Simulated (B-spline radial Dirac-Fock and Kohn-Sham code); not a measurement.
Level of theory: ΔSCF Dirac-Fock with Breit, self-energy and vacuum polarisation, finite nucleus, configuration average; a radial atomic solver. Free atoms and ions in their tabulated ground configurations, energies from the vacuum level.

Q: Order these levels by binding energy, lowest first.
A. Np⁵⁺ 2p3/2
B. Th 2p3/2
C. U 2s
D. Hs⁺ 2s
E. Pa⁵⁺ 2s
F. Am³⁺ 2p1/2

A: B (16308.7 eV), A (17677.0 eV), E (21178.8 eV), C (21770.0 eV), F (22984.5 eV), D (34781.7 eV).

Values without a named source are computed, but for edge energies of neutral atoms, which are taken from tables.
